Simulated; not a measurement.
Reaction (formal exchange of groups at the Sn–C bond): `C[CH](C)[SnH3]` + CH₃NH₂ → `N[CH2][SnH3]` + `CCC`

Isolated molecules relaxed with PBE0-D4/def2-TZVP; ΔE leaves out vibrations. CCSD(T)/CBS adds triple-zeta CCSD(T) − MP2 to the extrapolated MP2 energy (def2 sets, frozen cores). Elements past krypton have def2 core potentials. For Sn outer-core shells are correlated without core-valence functions, which leaves a few kJ/mol of doubt a bond. One conformer a species, not always the lowest.

```tsv
species	CCSD(T)/CBS(def2) energy (Eh)
`C[CH](C)[SnH3]`	-334.18096
CH₃NH₂	-95.75281
`N[CH2][SnH3]`	-310.95215
`CCC`	-118.98051
```

Task: Work out ΔE.

Result: ΔE = (-310.95215) + (-118.98051) − (-334.18096) − (-95.75281) = 0.00111 Eh = +2.9 kJ/mol.

Largest T1 diagnostic among the species: 0.012.

Leaving LDA and LC-ωPBE aside and taking each functional with its dispersion term where it has one, the values, not all of them listed here, spread over 3.1 kJ/mol, from CAM-B3LYP-D4 to revPBE-D4. In def2-TZVPP, CCSD(T) changes the Hartree–Fock value by +8.8 kJ/mol (the triples alone add +1.4 kJ/mol) and MP2 changes it by +11.5 kJ/mol. The D4 term adds +5.2 kJ/mol with B3LYP and +3.0 kJ/mol with PBE0; it sums over pairs of atoms, weighted by their polarisabilities, and B3LYP, whose exchange is more repulsive, gets the larger term.

B3LYP here is the variant with VWN-RPA as its local correlation; programs differ in this.

Wall times of runs on species here (7 to 14 atoms): revPBE-D4/def2-TZVPP single point (4 runs), 0.85 to 2.1 s each; LC-wPBE/def2-TZVPP single point (2 runs), 2.5 to 2.7 s each; B3LYP-D4/def2-TZVPP single point (4 runs), 1.5 to 5 s each; PBE0-D4/def2-TZVP vibrational analysis (4 runs), 25 s to 3.1 min each. They ran on 2 to 4 threads of Arm Neoverse V2 (where recorded). Some hosts were shared, so the times are rough. The program was a development build.
